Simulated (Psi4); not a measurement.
HO, doublet, at a GFN2-xTB geometry, with bond 2-1 at 1.8 times its length.

Here is a job for Psi4.
```
memory 2 GB

molecule mol {
0 2
  O    -0.000000   -0.000000   -0.107036
  H     0.000000    0.000000    1.626949
}

set basis pcseg-1
set reference uhf
set stability_analysis check
set scf_type pk

energy('scf')
print_variables()
```

What does this run give for the dipole moment, number of basis functions, <S^2>, total energy?


The dipole moment comes out as 2.20 D, the number of basis functions is 19 and the <S^2> is 0.761. The total energy is -75.2010 Eh.

These values belong to a nearly spin-pure UHF solution, which isn't the lowest at this stretched bond. A broken-symmetry solution, with more spin contamination, lies below it. The job only checks stability and doesn't follow an instability down, so the energy is too high for the UHF ground state.
